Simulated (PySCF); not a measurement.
Work out the structure from these simulated measurements.

Formula: C5H9FO2Si2.

* NMR, other nuclei: isotropic shieldings of nuclei other than C and H, by class: -130 (1 O), 138 (1 O), 422 (1 F), 386 (1 Si), 396 (1 Si) ppm [GIAO PBE0/pcSseg-1]
* Rotational structure: rotational constants A, B, C: 1.900, 0.327, 0.307 GHz [GFN2-xTB]
* 13C NMR: chemical shifts (computed TMS as zero) by class: 164.7 (1 C), 113.7 (1 C), 97.5 (1 C), 80.4 (1 C), -8.6 (1 C) ppm [GIAO PBE0/pcSseg-1]
* 1H NMR: chemical shifts (computed TMS as zero) by class: 8.10 (1 H), 5.48 (1 H), 5.36 (1 H), 5.32 (1 H), 4.45 (1 H), 4.33 (1 H), 0.25 (3 H) ppm [GIAO PBE0/pcSseg-1]
* Dipole: 3.27 D [PBE0/pcSseg-1]

The electronic properties come from PySCF, for the isolated species, density fitting. Levels stand in brackets. Isolated species at its GFN2-xTB geometry (one conformer only). NMR classes are plain means over equivalent atoms (diastereotopic ones count apart unless rotation or inversion swaps them), as if these changed places fast.

Question: Give a SMILES that accounts for the data.

Answer: Numbering: `[CH3:1][SiH2:2][C@H:3]([F:4])[C:5]#[C:6][SiH2:7][O:8][CH:9]=[O:10]`. Its formula, C5H9FO2Si2, gives 3 degrees of unsaturation: 0 rings and 3 π bonds in the structure found. 5 carbons fall into 5 classes; from least to most shielded: carbonyl carbon [C9] (164.7 ppm), alkyne carbon [C5] (113.7 ppm), alkyne carbon [C6] (97.5 ppm), sp3 C–F carbon [C3] (80.4 ppm), Si-methyl carbon [C1] (-8.6 ppm). Hydrogen classes from least to most shielded: 1 H on a carbonyl carbon, C9 (8.10 ppm), 1 H on an sp3 C–F carbon, C3 (5.48 ppm), 1 H on an oxygen-bound silicon, Si7 (5.36 ppm), 1 H on an oxygen-bound silicon, Si7 (5.32 ppm), 1 H on an SiH2 silicon, Si2 (4.45 ppm), 1 H on an SiH2 silicon, Si2 (4.33 ppm), 3 H on an Si-methyl carbon, C1 (0.25 ppm). The other shieldings belong to: -130 ppm, carbonyl oxygen [O10]; 138 ppm, oxygen singly bound to a carbonyl carbon [O8]; 422 ppm, alkyl fluorine [F4]; 386 ppm, SiH2 silicon [Si2]; 396 ppm, oxygen-bound silicon [Si7]. The optimised geometry has point group C1 and is an asymmetric top. Structure: `C[SiH2][C@H](F)C#C[SiH2]OC=O`. Computed isomers that give other values at the same levels: `CC(=O)O[Si@H]1[SiH2]C(F)=C1C` (13C chemical shifts (computed TMS as zero) by class: 183.8 (1 C), 180.0 (1 C), 157.2 (1 C), 23.4 (1 C), 15.8 (1 C) ppm); `COC(=O)[C@@H]([SiH3])C#C[SiH2]F` (13C chemical shifts (computed TMS as zero) by class: 178.2 (1 C), 111.4 (1 C), 88.9 (1 C), 54.5 (1 C), 26.2 (1 C) ppm). The assignments are read from this structure; whether some other isomer fits the data as well wasn't checked. The mirror image fits equally.

Conformer computed: `[CH3:1][SiH2:2][C@H:3]([F:4])[C:5]#[C:6][SiH2:7][O:8][CH:9]=[O:10]`: C1–Si2–C3–F4 -177°, C6–Si7–O8–C9 -178°, Si7–O8–C9–O10 1°.

Run times: 3 timed runs behind this (PBE0/pcSseg-1 NMR shielding; inputs of 19 atoms) took 59 s to 1.9 min of wall time each, on one thread of Arm Neoverse N1 or Arm Neoverse V1. The hosts were shared with other jobs.
